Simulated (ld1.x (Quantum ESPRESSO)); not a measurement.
## lithium ultrasoft: all-electron and pseudo phase curves

Li, ultrasoft, made with ld1.x (Quantum ESPRESSO) 7.5 (PBE, scalar-relativistic). Core none, reference 1s2 2s0 2p0 (charge +1). Waves: 1s (bound): rcut 1.00, rcutus 1.15 bohr; 2s (bound, empty): rcut 1.00, rcutus 1.15 bohr; 2p (bound, empty): rcut 3.35, rcutus 4.25 bohr; 2p channel at 0.4 Ry: rcut 3.35, rcutus 4.25 bohr; 3d channel at 0.15 Ry: rcut 2.80, rcutus 3.60 bohr. Local part: all-electron potential smoothed inside 0.90 bohr (lloc = -1). Core correction: none. Augmentation charge: PSQ, inside the norm-conserving radii.

The phase is arctan(r·u′/u) with u = r·R(r), unwrapped; energies in Ry, scanned from -6 to 5 Ry. A pole is an energy at which the radial function vanishes at the test radius. The pseudo phase is shifted by a multiple of π to meet the all-electron one at the reference energy, and phase errors are pseudo minus all-electron; the curves can meet again beyond the range given. Levels narrower than the energy grid can be missing from the lists of poles.

Problem. For each channel, where are the poles, and over which energies does the pseudopotential scatter like the atom?

Solution.

```tsv
channel	radius (bohr)	reference energy (Ry)	poles, all-electron	poles, pseudo	unbroken range about the reference energy with phases within 0.05 rad	phase error 1 Ry above the reference energy (rad)
s	4.57	-0.50	-0.32, 1.57, 4.57	-0.32, 1.57, 4.56	the whole range	-0.001
p	4.57	-0.35	-0.17, 1.41, 4.00	-0.13, 0.14, 0.97	-0.4 to -0.2	-3.384
d	4.57	0.15	0.74, 2.84	0.74, 2.92	below 3.6	+0.001
```

The ghost test of this file was not conclusive. Its overlap operator is not positive definite in a basis up to 400 Ry (lowest eigenvalue p -11.39, d -28.01), so the file is unfit for use: the generalised eigenproblem breaks down once the basis is large enough, and its test numbers describe a broken file.

Phases in the s channel:

```json
{"E (Ry)": "-6.00", "all-electron": "1.478", "pseudo": "1.478"}
{"E (Ry)": "-5.48", "all-electron": "1.473", "pseudo": "1.473"}
{"E (Ry)": "-4.96", "all-electron": "1.468", "pseudo": "1.468"}
{"E (Ry)": "-4.44", "all-electron": "1.463", "pseudo": "1.463"}
{"E (Ry)": "-3.92", "all-electron": "1.453", "pseudo": "1.453"}
{"E (Ry)": "-3.40", "all-electron": "1.443", "pseudo": "1.443"}
{"E (Ry)": "-2.88", "all-electron": "1.430", "pseudo": "1.430"}
{"E (Ry)": "-2.36", "all-electron": "1.412", "pseudo": "1.412"}
{"E (Ry)": "-1.84", "all-electron": "1.383", "pseudo": "1.383"}
{"E (Ry)": "-1.32", "all-electron": "1.328", "pseudo": "1.328"}
{"E (Ry)": "-0.80", "all-electron": "1.112", "pseudo": "1.112"}
{"E (Ry)": "-0.28", "all-electron": "-1.617", "pseudo": "-1.617"}
{"E (Ry)": "0.24", "all-electron": "-2.064", "pseudo": "-2.064"}
{"E (Ry)": "0.76", "all-electron": "-4.301", "pseudo": "-4.302"}
{"E (Ry)": "1.28", "all-electron": "-4.646", "pseudo": "-4.646"}
{"E (Ry)": "1.80", "all-electron": "-4.756", "pseudo": "-4.756"}
{"E (Ry)": "2.32", "all-electron": "-4.877", "pseudo": "-4.877"}
{"E (Ry)": "2.84", "all-electron": "-5.572", "pseudo": "-5.587"}
{"E (Ry)": "3.36", "all-electron": "-7.615", "pseudo": "-7.618"}
{"E (Ry)": "3.88", "all-electron": "-7.777", "pseudo": "-7.778"}
{"E (Ry)": "4.40", "all-electron": "-7.839", "pseudo": "-7.840"}
{"E (Ry)": "4.92", "all-electron": "-7.884", "pseudo": "-7.885"}
```

Cost: the calculation behind this took 0.87 s (wall time) on one thread (processor not recorded).
